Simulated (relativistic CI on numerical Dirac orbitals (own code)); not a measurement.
**Energy levels of Md X**

Calculated at this level of theory: Dirac-Coulomb-Breit CI, KLI orbitals optimised for each configuration, model QED, unscaled Slater integrals (own radial code, finite nucleus).

Configurations in the expansion (outside the closed core [Kr] 4d10 4f14 5p6 5d10 6p6): 5s2.5f6.6s2, 5s2.5f8, 5s2.5f7.6s, 5s2.5f5.6s2.7s, 5s2.5f4.6s2.7s2, 5s2.5f5.6s2.8s, 5s2.5f6.7s2, 5f8.6s2. Levels of other configurations are missing.

The lowest level is 5s2.5f6.6s2 5D_0, with 44 % of that term; Hund's rules for 5s2.5f6.6s2 give 7F with J = 0, of which the calculation keeps J, while another term leads.

```tsv
No.	Configuration	Term	J	E (cm⁻¹)	%	Lifetime (s)
1	5s2.5f6.6s2	5D	0	0.0	44	
2	5s2.5f6.6s2	7F	1	9778.9	53	1.80e-02
3	5s2.5f6.6s2	7F	2	17626.7	70	2.49e-02
4	5s2.5f6.6s2	7F	3	23521.9	75	5.53e-02
5	5s2.5f6.6s2	7F	4	28091.0	73	1.33e-01
6	5s2.5f6.6s2	7F	0	30448.6	57	1.89e-03
7	5s2.5f6.6s2	7F	6	31158.9	36	
8	5s2.5f6.6s2	7F	5	31281.4	64	5.24e-01
9	5s2.5f6.6s2	5L	6	41384.2	31	1.76e-02
10	5s2.5f6.6s2	7F	1	41503.1	36	2.37e-03
11	5s2.5f6.6s2	3F	2	46934.2	33	3.51e-03
12	5s2.5f6.6s2	5H	3	49269.2	26	4.35e-03
13	5s2.5f6.6s2	5D	2	50932.6	57	3.51e-03
14	5s2.5f6.6s2	5L	7	51396.3	50	1.25e-02
15	5s2.5f6.6s2	5H	5	51533.6	18	5.07e-03
16	5s2.5f6.6s2	5H	4	52213.3	23	4.94e-03
17	5s2.5f6.6s2	5L	6	55835.9	29	5.34e-03
18	5s2.5f6.6s2	5D	3	57409.2	34	1.91e-02
19	5s2.5f6.6s2	5L	8	57683.2	55	9.95e-02
20	5s2.5f6.6s2	5L	10	58848.9	36	
21	5s2.5f6.6s2	5G	4	59148.7	28	1.96e-02
22	5s2.5f6.6s2	5G	5	60227.8	16	8.55e-03
23	5s2.5f6.6s2	5G	2	61101.2	35	3.25e-03
24	5s2.5f6.6s2	5L	9	61486.2	59	4.00e-01
25	5s2.5f6.6s2	5D	0	63164.5	61	1.83e-03
26	5s2.5f6.6s2	5G	3	63731.0	28	2.28e-03
27	5s2.5f6.6s2	5H	7	64070.8	33	1.12e-02
28	5s2.5f6.6s2	5H	4	64728.5	26	1.40e-02
29	5s2.5f6.6s2	5K	6	65660.8	25	5.47e-03
30	5s2.5f6.6s2	5I	5	65901.9	32	1.09e-02
31	5s2.5f6.6s2	5H	3	66127.2	26	2.37e-03
32	5s2.5f6.6s2	5G	4	66909.9	30	3.78e-03
33	5s2.5f6.6s2	5K	5	67323.1	35	3.38e-03
34	5s2.5f6.6s2	5F	1	68086.8	55	1.46e-03
35	5s2.5f6.6s2	5I	6	70301.7	26	7.37e-02
36	5s2.5f6.6s2	3K	8	70328.9	22	2.08e-02
37	5s2.5f6.6s2	5G	2	71540.9	51	2.28e-03
38	5s2.5f6.6s2	3F	4	71977.5	31	2.50e-03
39	5s2.5f6.6s2	5K	7	72180.5	32	3.31e-02
40	5s2.5f6.6s2	5I	8	72504.1	46	3.12e-02
41	5s2.5f6.6s2	5K	6	72634.3	24	5.90e-03
42	5s2.5f6.6s2	3O	10	73665.0	45	9.75e-03
43	5s2.5f6.6s2	5P	2	73713.8	23	9.59e-03
44	5s2.5f6.6s2	5G	3	74078.2	29	3.98e-03
45	5s2.5f6.6s2	5H	5	75157.7	37	5.20e-03
46	5s2.5f6.6s2	5P	3	76812.2	20	8.02e-03
47	5s2.5f6.6s2	5H	4	77668.2	28	4.88e-03
48	5s2.5f6.6s2	5G	6	77928.6	36	2.50e-03
49	5s2.5f6.6s2	5H	6	78130.5	30	4.65e-03
50	5s2.5f6.6s2	3P	1	78563.8	48	2.28e-03
51	5s2.5f6.6s2	5F	5	78594.7	28	3.06e-03
52	5s2.5f6.6s2	3N	9	78930.1	42	9.32e-03
53	5s2.5f6.6s2	3M	8	79940.3	42	5.08e-03
54	5s2.5f6.6s2	5I	7	81061.8	29	9.65e-03
55	5s2.5f6.6s2	3O	11	81552.1	70	1.64e-02
56	5s2.5f6.6s2	5P	1	82062.5	39	2.25e-03
57	5s2.5f6.6s2	5G	5	82152.9	31	5.47e-03
58	5s2.5f6.6s2	5D	4	82737.1	44	5.73e-03
59	5s2.5f6.6s2	3O	12	83842.5	64	7.48e+00
60	5s2.5f6.6s2	5H	7	83974.3	29	6.68e-03
61	5s2.5f6.6s2	5K	9	84214.4	51	5.50e-03
62	5s2.5f6.6s2	5H	3	84243.9	25	2.71e-03
63	5s2.5f6.6s2	3H	4	85697.6	36	6.75e-03
64	5s2.5f6.6s2	3H	4	87014.6	25	2.79e-03
65	5s2.5f6.6s2	3K	7	87065.7	42	4.15e-03
66	5s2.5f6.6s2	3K	6	87476.2	40	4.90e-03
67	5s2.5f6.6s2	5D	2	87779.8	24	2.06e-03
68	5s2.5f6.6s2	3I	5	88482.2	26	3.54e-03
69	5s2.5f6.6s2	3M	8	88508.4	55	6.37e-03
70	5s2.5f6.6s2	5D	0	89071.2	63	1.44e-03
```

Energies count from the lowest computed level; lifetimes are radiative, by E1, M1, E2, M2 decay to levels of this space only; some are left blank where a channel outside the calculation adds to the decay or the decay crosses a small, uncertain gap.

The mean weight of the leading LS term, summed over parents, in these 70 levels is 39 %, and that of the leading jj configuration (from the same eigenvectors) 59 %, so jj coupling describes them better and the LS labels are nominal.

At this charge energies of transitions that change n are usually good to better than 1 %, and those within a shell (Δn = 0) to a few per cent. Terms inside the open d or f shell come out 10 to 20 % too wide with unscaled integrals. Levels and lines within the n = 5 or 6 shells can be off by up to 10 % or somewhat more, and those that change n by about 2 %, since core polarisation is missing.

LS names give the leading component of a level, which can be under half, so a name can repeat, a term be missing and a line seem to break the LS rules.

Timing: the run behind this took 1.3 s (wall time) on one thread (processor not recorded).
